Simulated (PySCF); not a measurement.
PySCF input for dichloro(silylmethyl)silane (CH₆Cl₂Si₂), SMILES [SiH3]C[SiH](Cl)Cl, r2SCAN/def2-TZVP. Geometry: r2SCAN-D4/def2-SVP. The values are those of a single conformer.

```python
import numpy as np
from pyscf import gto, scf, dft, lo
from pyscf.data import radii
from pyscf.prop.polarizability import rks as pol

mol = gto.M(
    atom='''
    Si   -1.72185476   -1.56039098    0.45359675
    C    -0.35784598   -1.28112220   -0.82981122
    Si    0.72473435    0.21060082   -0.61554512
    Cl   -0.43757912    1.92033841   -0.67435043
    Cl    1.68057622    0.11244499    1.21602690
    H    -2.48447745   -2.79278983    0.09256639
    H    -2.65653614   -0.39878236    0.47191338
    H    -1.12507882   -1.73823254    1.80835358
    H    -0.82527913   -1.21333306   -1.82982864
    H     0.29798615   -2.17151334   -0.84431991
    H     1.76919645    0.34112906   -1.66104050
    ''',
    basis='def2-TZVP',
    charge=0,
    spin=0,
    max_memory=1600,
    verbose=4,
)
mf = dft.RKS(mol, xc='r2scan').density_fit(auxbasis='def2-universal-jkfit')
mf.grids.level = 4
mf.conv_tol = 1e-10
mf.max_cycle = 100
mf.kernel()
mf.analyze()

# [left out here: the lines that compute and print the populations, bond orders and multipoles]
```

Output:

```
[...]
MO #157 energy= 2.16077160245117   occ= 0
MO #158 energy= 2.22030034342698   occ= 0
MO #159 energy= 2.22422505063276   occ= 0
MO #160 energy= 2.26026991366664   occ= 0
MO #161 energy= 2.27818030613388   occ= 0
MO #162 energy= 2.28031601816972   occ= 0
MO #163 energy= 2.29387555277178   occ= 0
MO #164 energy= 2.30816723982874   occ= 0
MO #165 energy= 2.33571145994942   occ= 0
MO #166 energy= 2.33883180354703   occ= 0
MO #167 energy= 2.35545474756293   occ= 0
MO #168 energy= 2.38632623199072   occ= 0
MO #169 energy= 2.3986912814272    occ= 0
MO #170 energy= 2.41062589168147   occ= 0
MO #171 energy= 2.43571586540728   occ= 0
MO #172 energy= 2.43703472040989   occ= 0
MO #173 energy= 2.44518875241639   occ= 0
MO #174 energy= 2.49900760009386   occ= 0
MO #175 energy= 2.58169579254379   occ= 0
MO #176 energy= 2.60653798990956   occ= 0
MO #177 energy= 2.61043145827419   occ= 0
MO #178 energy= 2.65130585672892   occ= 0
MO #179 energy= 2.68776318387244   occ= 0
MO #180 energy= 2.80199746834728   occ= 0
MO #181 energy= 2.8233417084141    occ= 0
MO #182 energy= 2.82571193988067   occ= 0
MO #183 energy= 2.91774667866089   occ= 0
MO #184 energy= 2.92719648892933   occ= 0
MO #185 energy= 2.96706283001272   occ= 0
MO #186 energy= 3.01551602123017   occ= 0
MO #187 energy= 3.16261037122928   occ= 0
MO #188 energy= 3.30726184804175   occ= 0
MO #189 energy= 3.32643730294488   occ= 0
MO #190 energy= 3.39583049061031   occ= 0
MO #191 energy= 3.39795452286217   occ= 0
MO #192 energy= 3.41383386039213   occ= 0
MO #193 energy= 3.42183908534147   occ= 0
MO #194 energy= 3.6507797267332    occ= 0
MO #195 energy= 3.66300135756194   occ= 0
MO #196 energy= 3.76017914793029   occ= 0
MO #197 energy= 4.29687549792578   occ= 0
MO #198 energy= 4.38451609323616   occ= 0
MO #199 energy= 6.17661393138702   occ= 0
MO #200 energy= 6.19249544805357   occ= 0
MO #201 energy= 6.21148852320761   occ= 0
MO #202 energy= 6.27654407454128   occ= 0
MO #203 energy= 6.48745598408538   occ= 0
MO #204 energy= 6.49055070578037   occ= 0
MO #205 energy= 10.6842596822544   occ= 0
MO #206 energy= 10.7789899883644   occ= 0
MO #207 energy= 10.7907225656124   occ= 0
MO #208 energy= 10.7931768044395   occ= 0
MO #209 energy= 10.8246769830133   occ= 0
MO #210 energy= 11.070615879694    occ= 0
MO #211 energy= 11.1354605971959   occ= 0
MO #212 energy= 11.5585627686761   occ= 0
MO #213 energy= 22.1599051789565   occ= 0
MO #214 energy= 24.8923994716166   occ= 0
MO #215 energy= 25.1860330995841   occ= 0
 ** Mulliken pop on meta-lowdin orthogonal AOs  **
 ** Mulliken pop  **
pop of  0 Si 1s           1.99998
pop of  0 Si 2s           1.99976
pop of  0 Si 3s           1.07006
pop of  0 Si 4s           0.00299
pop of  0 Si 5s           0.00015
pop of  0 Si 2px          1.99989
pop of  0 Si 2py          1.99989
pop of  0 Si 2pz          1.99989
pop of  0 Si 3px          0.76312
pop of  0 Si 3py          0.84296
pop of  0 Si 3pz          0.77026
pop of  0 Si 4px          0.00805
pop of  0 Si 4py          0.00841
pop of  0 Si 4pz          0.00841
pop of  0 Si 5px          0.00050
pop of  0 Si 5py          0.00034
pop of  0 Si 5pz          0.00047
pop of  0 Si 6px          0.00005
pop of  0 Si 6py          0.00004
pop of  0 Si 6pz          0.00005
pop of  0 Si 3dxy         0.00782
pop of  0 Si 3dyz         0.00211
pop of  0 Si 3dz^2        0.00616
pop of  0 Si 3dxz         0.00615
pop of  0 Si 3dx2-y2      0.00266
pop of  0 Si 4dxy         0.00307
pop of  0 Si 4dyz         0.00036
pop of  0 Si 4dz^2        0.00253
pop of  0 Si 4dxz         0.00117
pop of  0 Si 4dx2-y2      0.00051
pop of  0 Si 4f-3         0.00010
pop of  0 Si 4f-2         0.00018
pop of  0 Si 4f-1         0.00013
pop of  0 Si 4f+0         0.00027
pop of  0 Si 4f+1         0.00075
pop of  0 Si 4f+2         0.00006
pop of  0 Si 4f+3         0.00060
pop of  1 C 1s            1.99991
pop of  1 C 2s            1.12684
pop of  1 C 3s            0.00104
pop of  1 C 4s            0.00373
pop of  1 C 5s            0.00029
pop of  1 C 2px           1.19782
pop of  1 C 2py           1.18700
pop of  1 C 2pz           1.18339
pop of  1 C 3px           0.00154
pop of  1 C 3py           0.00157
pop of  1 C 3pz           0.00176
pop of  1 C 4px           0.00134
pop of  1 C 4py           0.00108
pop of  1 C 4pz           0.00090
pop of  1 C 3dxy          0.00116
pop of  1 C 3dyz          0.00050
pop of  1 C 3dz^2         0.00072
pop of  1 C 3dxz          0.00086
pop of  1 C 3dx2-y2       0.00050
pop of  1 C 4dxy          0.00036
pop of  1 C 4dyz          0.00028
pop of  1 C 4dz^2         0.00036
pop of  1 C 4dxz          0.00034
pop of  1 C 4dx2-y2       0.00035
pop of  1 C 4f-3          0.00010
pop of  1 C 4f-2          0.00014
pop of  1 C 4f-1          0.00007
pop of  1 C 4f+0          0.00022
pop of  1 C 4f+1          0.00108
pop of  1 C 4f+2          0.00006
pop of  1 C 4f+3          0.00084
pop of  2 Si 1s           1.99998
pop of  2 Si 2s           1.99977
pop of  2 Si 3s           1.00528
pop of  2 Si 4s           0.00636
pop of  2 Si 5s           0.00018
pop of  2 Si 2px          1.99990
pop of  2 Si 2py          1.99990
pop of  2 Si 2pz          1.99990
pop of  2 Si 3px          0.71733
pop of  2 Si 3py          0.62445
pop of  2 Si 3pz          0.66463
pop of  2 Si 4px          0.01090
pop of  2 Si 4py          0.01154
pop of  2 Si 4pz          0.01196
pop of  2 Si 5px          0.00070
pop of  2 Si 5py          0.00091
pop of  2 Si 5pz          0.00059
pop of  2 Si 6px          0.00006
pop of  2 Si 6py          0.00006
pop of  2 Si 6pz          0.00003
pop of  2 Si 3dxy         0.01025
pop of  2 Si 3dyz         0.01150
pop of  2 Si 3dz^2        0.01132
pop of  2 Si 3dxz         0.01256
pop of  2 Si 3dx2-y2      0.01014
pop of  2 Si 4dxy         0.00270
pop of  2 Si 4dyz         0.00101
pop of  2 Si 4dz^2        0.00195
pop of  2 Si 4dxz         0.00438
pop of  2 Si 4dx2-y2      0.00220
pop of  2 Si 4f-3         0.00066
pop of  2 Si 4f-2         0.00083
pop of  2 Si 4f-1         0.00036
pop of  2 Si 4f+0         0.00081
pop of  2 Si 4f+1         0.00181
pop of  2 Si 4f+2         0.00021
pop of  2 Si 4f+3         0.00123
pop of  3 Cl 1s           1.99999
pop of  3 Cl 2s           1.99978
pop of  3 Cl 3s           1.86254
pop of  3 Cl 4s           0.00136
pop of  3 Cl 5s           0.00017
pop of  3 Cl 2px          1.99994
pop of  3 Cl 2py          1.99993
pop of  3 Cl 2pz          1.99994
pop of  3 Cl 3px          1.80469
pop of  3 Cl 3py          1.67733
pop of  3 Cl 3pz          1.91742
pop of  3 Cl 4px          0.00203
pop of  3 Cl 4py          0.00189
pop of  3 Cl 4pz          0.00146
pop of  3 Cl 5px          0.00032
pop of  3 Cl 5py          0.00045
pop of  3 Cl 5pz          0.00017
pop of  3 Cl 6px          0.00016
pop of  3 Cl 6py          0.00014
pop of  3 Cl 6pz          0.00011
pop of  3 Cl 3dxy         0.00834
pop of  3 Cl 3dyz         0.00284
pop of  3 Cl 3dz^2        0.00322
pop of  3 Cl 3dxz         0.00130
pop of  3 Cl 3dx2-y2      0.00438
pop of  3 Cl 4dxy         0.00041
pop of  3 Cl 4dyz         0.00038
pop of  3 Cl 4dz^2        0.00018
pop of  3 Cl 4dxz         0.00013
pop of  3 Cl 4dx2-y2      0.00044
pop of  3 Cl 4f-3         0.00034
pop of  3 Cl 4f-2         0.00019
pop of  3 Cl 4f-1         0.00027
pop of  3 Cl 4f+0         0.00013
pop of  3 Cl 4f+1         0.00014
pop of  3 Cl 4f+2         0.00006
pop of  3 Cl 4f+3         0.00061
pop of  4 Cl 1s           1.99999
pop of  4 Cl 2s           1.99978
pop of  4 Cl 3s           1.86257
pop of  4 Cl 4s           0.00136
pop of  4 Cl 5s           0.00017
pop of  4 Cl 2px          1.99994
pop of  4 Cl 2py          1.99994
pop of  4 Cl 2pz          1.99993
pop of  4 Cl 3px          1.84782
pop of  4 Cl 3py          1.91793
pop of  4 Cl 3pz          1.63365
pop of  4 Cl 4px          0.00169
pop of  4 Cl 4py          0.00139
pop of  4 Cl 4pz          0.00229
pop of  4 Cl 5px          0.00025
pop of  4 Cl 5py          0.00018
pop of  4 Cl 5pz          0.00052
pop of  4 Cl 6px          0.00012
pop of  4 Cl 6py          0.00010
pop of  4 Cl 6pz          0.00018
pop of  4 Cl 3dxy         0.00100
pop of  4 Cl 3dyz         0.00313
pop of  4 Cl 3dz^2        0.00741
pop of  4 Cl 3dxz         0.00735
pop of  4 Cl 3dx2-y2      0.00119
pop of  4 Cl 4dxy         0.00009
pop of  4 Cl 4dyz         0.00037
pop of  4 Cl 4dz^2        0.00049
pop of  4 Cl 4dxz         0.00043
pop of  4 Cl 4dx2-y2      0.00016
pop of  4 Cl 4f-3         0.00002
pop of  4 Cl 4f-2         0.00016
pop of  4 Cl 4f-1         0.00019
pop of  4 Cl 4f+0         0.00041
pop of  4 Cl 4f+1         0.00070
pop of  4 Cl 4f+2         0.00023
pop of  4 Cl 4f+3         0.00003
pop of  5 H 1s            1.08298
pop of  5 H 2s            0.00329
pop of  5 H 3s            0.00049
pop of  5 H 2px           0.00093
pop of  5 H 2py           0.00241
pop of  5 H 2pz           0.00026
pop of  6 H 1s            1.07927
pop of  6 H 2s            0.00342
pop of  6 H 3s            0.00049
pop of  6 H 2px           0.00141
pop of  6 H 2py           0.00232
pop of  6 H 2pz           0.00002
pop of  7 H 1s            1.07928
pop of  7 H 2s            0.00341
pop of  7 H 3s            0.00049
pop of  7 H 2px           0.00067
pop of  7 H 2py           0.00006
pop of  7 H 2pz           0.00302
pop of  8 H 1s            0.84146
pop of  8 H 2s            0.00382
pop of  8 H 3s            0.00220
pop of  8 H 2px           0.00024
pop of  8 H 2py           0.00012
pop of  8 H 2pz           0.00051
pop of  9 H 1s            0.84154
pop of  9 H 2s            0.00382
pop of  9 H 3s            0.00220
pop of  9 H 2px           0.00030
pop of  9 H 2py           0.00047
pop of  9 H 2pz           0.00010
pop of  10 H 1s           1.08705
pop of  10 H 2s           0.00502
pop of  10 H 3s           0.00111
pop of  10 H 2px          0.00246
pop of  10 H 2py          0.00029
pop of  10 H 2pz          0.00225
 [note: PySCF takes these on meta-Lowdin orbitals]
 ** Mulliken atomic charges  **
charge of    0Si =      0.49008
charge of    1C =     -0.71615
charge of    2Si =      0.87162
charge of    3Cl =     -0.29319
charge of    4Cl =     -0.29317
charge of    5H =     -0.09037
charge of    6H =     -0.08693
charge of    7H =     -0.08693
charge of    8H =      0.15165
charge of    9H =      0.15156
charge of   10H =     -0.09818
Dipole moment(X, Y, Z, Debye): -0.08311, -1.56372, -1.40750
Mulliken charges [ 0.21   -0.4652  0.5612 -0.2455 -0.2454 -0.0395 -0.0221 -0.0224  0.1426
  0.1425 -0.0163] spin [0. 0. 0. 0. 0. 0. 0. 0. 0. 0. 0.]
lowdin charges [ 0.2502 -0.5367 -0.3591  0.2314  0.2315 -0.0386 -0.0343 -0.0344  0.162
  0.1619 -0.0339] spin [0. 0. 0. 0. 0. 0. 0. 0. 0. 0. 0.]
meta_lowdin charges [ 0.4901 -0.7161  0.8716 -0.2932 -0.2932 -0.0904 -0.0869 -0.0869  0.1516
  0.1516 -0.0982] spin [0. 0. 0. 0. 0. 0. 0. 0. 0. 0. 0.]
IAO charges [ 0.6291 -0.8801  1.002  -0.3161 -0.316  -0.1185 -0.1157 -0.1157  0.1795
  0.1795 -0.1281] spin [0. 0. 0. 0. 0. 0. 0. 0. 0. 0. 0.]
bond order Si1-C2: Mayer 0.961, Wiberg (Lowdin) 1.191
bond order Si1-Si3: Mayer 0.055, Wiberg (Lowdin) 0.190
bond order C2-Si3: Mayer 1.019, Wiberg (Lowdin) 1.229
bond order Si3-Cl4: Mayer 1.150, Wiberg (Lowdin) 1.816
bond order Si3-Cl5: Mayer 1.150, Wiberg (Lowdin) 1.815
bond order Si1-H6: Mayer 0.948, Wiberg (Lowdin) 0.949
bond order Si1-H7: Mayer 0.952, Wiberg (Lowdin) 0.953
bond order Si1-H8: Mayer 0.952, Wiberg (Lowdin) 0.954
bond order C2-H9: Mayer 0.909, Wiberg (Lowdin) 0.824
bond order Si3-H9: Mayer 0.027, Wiberg (Lowdin) 0.101
bond order C2-H10: Mayer 0.909, Wiberg (Lowdin) 0.824
bond order Si3-H10: Mayer 0.027, Wiberg (Lowdin) 0.101
bond order Si3-H11: Mayer 0.933, Wiberg (Lowdin) 0.913
dipole / D [-0.0831 -1.5637 -1.4075] traceless quadrupole (Buckingham) / D A [[-1.4698 -0.7038 -1.153 ]
 [-0.7038 -0.2287  2.4252]
 [-1.153   2.4252  1.6985]]
ESP charges [ 0.2321 -0.3267  0.1149 -0.0919 -0.0921 -0.0734 -0.0472 -0.0467  0.1601
  0.1595  0.0115]
Isotropic polarizability 85.651275072
Polarizability anisotropy 7.20759220446
 [note: both in bohr^3. This anisotropy is taken from the diagonal elements only and depends on the axes; with the off-diagonal ones (xy 4.30, xz 1.89, yz -3.72) the true, rotation-invariant anisotropy is considerably larger]
```

Self-consistency was reached.

Cost: about 5 core-minutes (a rough figure).
